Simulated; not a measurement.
Problem. Coulomb parameter of the 6d shell of the lawrencium ion Lr+ in the model configuration [Rn] 5f14 6d1 7s1, as a second difference U = [E(n + 0.5) + E(n - 0.5) - 2 E(n)] / (0.5)^2 with all orbitals relaxed. "Bare": the charge of the atom changes with n. "Screened": the 7s shell takes up the change at fixed total charge, which measures U(6d,6d) + U(7s,7s) - 2 U(6d,7s). Method: scalar-relativistic Kohn-Sham, PBE, spin-unpolarised, spherical densities, finite nucleus; Fermi nuclear charge, rms radius 5.95 fm (estimated from 0.836 A^(1/3) + 0.57 fm); computed with a radial shooting solver on a logarithmic mesh with Libxc functionals. Estimate both.

Solution. U(bare) = 7.270 eV, U(screened by 7s) = 0.153 eV, against the Slater integral F0(6d,6d) = 9.016 eV with frozen orbitals.

Run times: 5 timed runs behind this took 0.19 to 0.2 s of wall time each (median 0.2 s), on one thread (processor not recorded).
